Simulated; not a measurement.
Reactions of C4H9ClFIn, SMILES `C[C](C)(C)[In]([F])[Cl]`.

Program: an electronic-structure code. Geometries: PBE0-D4/def2-TZVP. ΔE: electronic, gas phase. CBS: MP2 limit from def2 TZ/QZ plus the TZ coupled-cluster correction, frozen cores. This one scheme is used for every species, atoms too. No spin–orbit coupling; open shells (•) take unrestricted orbitals. Spin–orbit coupling would lower the free atoms: a little for C, Cl, F; strongly for In. Elements past krypton have def2 core potentials. Bonds to Ge, In, Se are less sure, by a few kJ/mol each and by 10 to 20 or more in all where they break to atoms, as the def2 sets lack core-valence functions. Scalar relativity is left out up to krypton. Each species was taken in one conformer, which may not be the lowest.

(1) Order these by ΔE at CCSD(T)/CBS, lowest first. (Estimate.)
A. `C[C](C)(C)[In]([F])[Cl]` + CH₃OH → `C[O][In]([F])[Cl]` + `CC(C)C`
B. `C[C](C)(C)[In]([F])[Cl]` → 4 C• + Cl• + F• + 9 H• + In•
C. `C[C](C)(C)[In]([F])[Cl]` + HCl → `[F][In]([Cl])[Cl]` + `CC(C)C`
D. `C[C](C)(C)[In]([F])[Cl]` + H₂Se → `[F][In]([Cl])[SeH]` + `CC(C)C`
E. `C[C](C)(C)[In]([F])[Cl]` + `[CH3][GeH]([NH2])[F]` → `[CH3][GeH]([F])[NH]C(C)(C)C` + `[F][InH][Cl]`
F. `C[C](C)(C)[In]([F])[Cl]` → `[F][InH][Cl]` + `C=C(C)C`
G. `C[C](C)(C)[In]([F])[Cl]` + `[SiH3]N[SiH3]` → `[F][In]([Cl])[N]([SiH3])[SiH3]` + `CC(C)C`

Largest T1 diagnostic: 0.016, for `C[O][In]([F])[Cl]`.

## Answers

(1) D (-28.4 kcal/mol), C (-25.5 kcal/mol), G (-8.8 kcal/mol), A (-5.0 kcal/mol), E (+9.7 kcal/mol), F (+27.8 kcal/mol), B (+1429.4 kcal/mol).

Wall-clock times of runs on species here (2 to 22 atoms): PBE0-D4/def2-TZVP relaxation (14 runs), 0.65 to 63 s each on 2 to 6 threads, plus one NVIDIA H100 GPU for 3 of the runs; PBE0-D4/def2-TZVP vibrational analysis (13 runs), 1.5 s to 2.8 min each on 2 to 4 threads, plus one NVIDIA H100 GPU for 2 of the runs. They ran on various AMD EPYC, Arm Neoverse and Intel Xeon processors (where recorded). Some hosts and some GPUs were shared, so the times are rough. The program was a development build.
